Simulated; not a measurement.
Reactions of C2H7BFGa (`[BH2][GaH][CH2]CF`).

Isolated molecules relaxed with PBE0-D4/def2-TZVP; ΔE leaves out vibrations. CCSD(T)/CBS adds triple-zeta CCSD(T) − MP2 to the extrapolated MP2 energy (def2 sets, frozen cores). This one scheme is used for every species. Elements past krypton have def2 core potentials. For Ga, Ge, I outer-core shells are correlated without core-valence functions, which leaves a few kJ/mol of doubt a bond. Scalar relativity is left out up to krypton. Each species was taken in one conformer, which may not be the lowest.

```tsv
reaction	CCSD/CBS(def2) (kcal/mol)	CCSD(T)/CBS(def2) (kcal/mol)
`[BH2][GaH][CH2]CF` + `[CH3][GeH2][CH3]` → `[BH2][GaH][GeH2][CH3]` + `CCCF`	-3.9	-3.3
`[BH2][GaH][CH2]CF` + `FCC(F)F` → `FCCC(F)(F)CF` + `[BH2][GaH2]`	4.3	4.7
`[BH2][GaH][CH2]CF` + `N#CO` → `N#COCF` + `[BH2][GaH][CH3]`	7.5	7.8
`[BH2][GaH][CH2]CF` + diethyl ether → `[BH2][GaH][O]CC` + `CCCCF`	-26.1	-25.6
`[BH2][GaH][CH2]CF` + acetylene → `[BH2][GaH2]` + `C#CCCF`	5.0	5.8
`[BH2][GaH][CH2]CF` + `[CH3][AlH][SH]` → `[CH3][AlH][S]CF` + `[BH2][GaH][CH3]`	6.8	6.7
`[BH2][GaH][CH2]CF` + ethanol → `[BH2][GaH][OH]` + `CCCCF`	-28.7	-28.4
`[BH2][GaH][CH2]CF` + HI → `FCCI` + `[BH2][GaH2]`	8.9	9.1
```

Largest T1 diagnostic: 0.015, for `[BH2][GaH][OH]`.

Wall times of runs on species here: PBE0-D4/def2-TZVP vibrational analysis (17 runs), 3.6 s to 4.2 min each. They ran on 2 to 4 threads of various AMD EPYC, Arm Neoverse and Intel Xeon processors (where recorded), plus one NVIDIA H100 GPU for 2 of the runs. Some shared hosts and GPUs; development build.
